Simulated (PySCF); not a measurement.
# Spectroscopy problems

Method: shieldings: GIAO PBE0/pcSseg-1, coordinates at the GFN2-xTB level, in PySCF (gas phase, non-relativistic Hamiltonian, a single conformation, fast rotation and ring inversion assumed for equivalent nuclei).

References, each an isolated molecule treated in the same way: TMS for ¹H (σ = 31.72 ppm) and ¹³C (σ = 186.93 ppm). Splittings of carbon signals by F and P are missing where no couplings were computed. Where no couplings were computed, multiplicities follow the n + 1 count of equivalent neighbours, and m marks all less simple cases (inequivalent or close neighbours, rings, F or P nearby). Shifts are as computed. Against solution values, carbons near 30 ppm lie about +3 ppm off and those near 130 ppm about +5 ppm. Of 1211 compounds with measured shifts, 218 miss one by over three times the rms of a fit or turn the order of signals round; such compounds aren't used in these exercises.

Q: C6H11OP. ¹H NMR (500 MHz, computed): δ 1.59 (m, 6H), 1.50 (m, 2H), 1.21 (t, 3H). ¹³C{¹H} NMR (computed): δ 223.3 (C), 45.4 (C), 41.9 (CH2), 36.8 (CH3), 14.5 (CH3). Give a structure.

A: SMILES O=C=PC(CC)(C)C. 5 carbon signals for 6 carbons: some carbons are equivalent by symmetry or fast rotation. Carbon types of the structure: 2 × C, 1 × CH2, 3 × CH3, which accounts for all hydrogens. δC 223.3: central carbon of a heterocumulene. δC 45.4: fully substituted sp3 carbon bonded to P. δC 41.9: sp3 CH2; aliphatic region, no heteroatom directly attached. δC 36.8, 14.5: methyl carbon; saturated and bonded to C and H only.

The shifts were computed for this structure.

Q: C7H10N2. ¹H NMR (600 MHz, computed): δ 8.34 (d, 1H), 8.24 (s, 1H), 7.27 (m, 1H), 6.81 (d, 1H), 3.10 (s, 6H). ¹³C{¹H} NMR (computed): δ 147.0 (C), 142.9 (CH), 137.6 (CH), 128.3 (CH), 120.0 (CH), 42.2 (CH3). Give a structure.

A: SMILES CN(C)c1cccnc1. The formula gives 4 degrees of unsaturation (1 ring in the answer). 6 carbon signals for 7 carbons: some carbons are equivalent by symmetry or fast rotation. Carbon types of the structure: 1 × C, 4 × CH, 2 × CH3, which accounts for all hydrogens. δC 147.0: aromatic carbon bearing nitrogen; an ipso carbon deshielded by its heteroatom. δC 142.9, 137.6: aromatic CH next to a ring nitrogen. δC 128.3, 120.0: aromatic CH. δC 42.2: methyl carbon bonded to N; pulled downfield by the heteroatom.

The data come from this structure; uniqueness wasn't tested.

Of two timed runs behind this (PBE0/pcSseg-1 NMR shielding; inputs of 19 atoms), the shorter needed 28 s of wall time and the longer 98 s, on one thread (processor not recorded).
